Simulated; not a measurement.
Program: an electronic-structure code. Geometries: PBE0-D4/def2-TZVP. ΔE: electronic, gas phase. CCSD(T)/CBS is the MP2 limit (def2-TZVPP, def2-QZVPP) plus CCSD(T) − MP2 in def2-TZVPP, frozen cores. Functionals use def2-TZVPP. Each species was taken in one conformer, which may not be the lowest.

Reaction (formal exchange of groups at the Si–S bond): `CS[SiH]1CC1` + `SS[SiH2]Cl` → `Cl[SiH2][SiH]1CC1` + `CSSS`

```csv
species,PBE-D4 energy (Eh)
`CS[SiH]1CC1`,-806.39623
`SS[SiH2]Cl`,-1547.33590
`Cl[SiH2][SiH]1CC1`,-1119.09490
`CSSS`,-1234.60252
```

(1) Work out ΔE.

Largest T1 diagnostic among the species: 0.014.

Results:

(1) ΔE = (-1119.09490) + (-1234.60252) − (-806.39623) − (-1547.33590) = 0.03471 Eh = +91.1 kJ/mol. CCSD(T)/CBS gives +115.3 kJ/mol.

From PBE to PBE0 (25 % exact exchange), in def2-TZVPP and without D4, ΔE moves by +12.9 kJ/mol. In def2-TZVPP, CCSD(T) changes the Hartree–Fock value by −14.0 kJ/mol (the triples alone add −3.5 kJ/mol) and MP2 changes it by −5.6 kJ/mol.

Wall times of runs on species here (7 to 13 atoms): PBE-D4/def2-TZVPP single point (4 runs), 1.8 to 3.4 s each; PBE0-D4/def2-TZVP vibrational analysis (3 runs), 69 s to 3.4 min each. They ran on 2 to 4 threads of various Arm Neoverse and Intel Xeon processors. The hosts were shared, and the program was a development build.
